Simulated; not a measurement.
`[SiH3]NC(Cl)=[Se]` + H₂ → `ClC=[Se]` + `N[SiH3]` at 700 K and 1 bar (hydrogenolysis of a C–N bond).

Computed with an electronic-structure code on PBE0-D4/def2-TZVP structures; ΔE is electronic, products minus reactants. CCSD(T)/CBS adds triple-zeta CCSD(T) − MP2 to the extrapolated MP2 energy (def2 sets, frozen cores). This one scheme is used for every species. For Se outer-core shells are correlated without core-valence functions, which leaves a few kJ/mol of doubt a bond. Scalar relativity is left out up to krypton. One conformer a species, not always the lowest.

```
            species  CCSD(T)/CBS energy (Eh)  H − E (kJ/mol)  S (J/(mol·K))
`[SiH3]NC(Cl)=[Se]`              -3244.72566           204.5          465.9
                 H₂                 -1.17544            46.8          155.3
         `ClC=[Se]`              -2899.09740            78.6          331.6
          `N[SiH3]`               -346.80422           180.7          336.3
```

H − E and S are ideal-gas, rigid-rotor, harmonic terms from PBE0-D4/def2-TZVP, for one conformer and one mirror image of each species. For small species the MP2-based limit differs from directly extrapolated CCSD(T) by up to some mEh (0.8 for H₂); such offsets cancel only in part. 1 Eh = 2625.50 kJ/mol, R = 8.31446 J/(mol·K).

Problem. By hand: ΔE, ΔH, ΔS and ΔG.

Solution. ΔE = (-2899.09740) + (-346.80422) − (-3244.72566) − (-1.17544) = -0.00052 Eh = -1.4 kJ/mol. Δ(H − E) = 78.6 + 180.7 − 204.5 − 46.8 = 8.0, so ΔH = 6.6 kJ/mol. ΔS = 331.6 + 336.3 − 465.9 − 155.3 = 46.7 J/(mol·K). ΔG = 6.6 − 700 × (46.7)/1000 = -26.1 kJ/mol.

Problem. By hand: the equilibrium constant, and the temperature at which ΔG would vanish if ΔH and ΔS stayed fixed.

Solution. log₁₀ K = −ΔG/(RT ln 10) = 1.9. ΔG = 0 at ΔH/ΔS = 141 K, though so small a ΔH makes that figure unsure.

TΔS isn't small against ΔH here. A doubt of 5 kJ/mol in ΔE shifts log₁₀ K by 0.4 here. Other conformers and mirror images would add mixing entropy, several J/(mol·K) or more a flexible species. These are equilibria of isolated gas molecules and say nothing of rates. Largest T1 diagnostic: 0.016 (customary marks: 0.02 for closed shells, 0.045 for open ones).

Wall-clock times of runs on species here (2 to 9 atoms): PBE0-D4/def2-TZVP relaxation (4 runs), 0.15 to 51 s each; PBE0-D4/def2-TZVP vibrational analysis (4 runs), 0.15 s to 2.8 min each. They ran on 2 to 4 threads of Arm Neoverse V1 or Arm Neoverse V2 (where recorded). Some hosts were shared with other jobs. The program was a development build.
